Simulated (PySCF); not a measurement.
# Spinor energies of Po⁶⁵⁺ (polonium, charge +65)

Start: [Ar] 3d1; 3d5/2 filled at m_j = +5/2. Calculated with PySCF 2.14 in an even-tempered Gaussian basis (15 s from 22 bohr⁻², ratio 2.8; 12 p from 29 bohr⁻², ratio 2.8; 8 d from 29 bohr⁻², ratio 2.8; 3 f from 87 bohr⁻², ratio 3): generalised Hartree-Fock with the X2C-1e Hamiltonian and a Gaussian nucleus; one run each with spin-orbit coupling (SO) screened by Boettger's factors, then bare. This is a chosen level, not necessarily the ground level.

```tsv
spinor shell	electrons	ε, screened SO (eV)	ε, bare SO (eV)	weight of nominal j (bare SO)	rms radius, bare SO (bohr)
1s1/2	2	-98751.1	-98749.1	1.000	0.0175
2s1/2	2	-22044.3	-22043.9	1.000	0.0700
2p1/2	2	-21397.0	-21452.9	1.000	0.0588
3s1/2	2	-8564.6	-8564.5	1.000	0.172
3p1/2	2	-8300.4	-8314.6	1.000	0.162
3p3/2	4	-7656.6	-7652.5	1.000	0.178
3d5/2	1	-7218.7	-7211.4	1.000	0.154
```

Where does 2p3/2 lie, and what is the 2p spin-orbit splitting (bare SO)?

At -18887.8 eV, 2565.2 eV above 2p1/2.

```csv
quantity,screened SO,bare SO
E (hartree),-17537.79125,-17539.89003
M_J,5/2,5/2
⟨J²⟩,8.750,8.750
⟨L²⟩,6.101,6.107
⟨S²⟩,0.851,0.857
```

Each row is a mean over spinors that exchange with the open shell spreads.

Breit and QED terms are absent; they matter most for the inner s and p1/2 levels.

Densities and radii are taken from the X2C orbitals without a picture-change correction, which distorts them close to the nucleus.
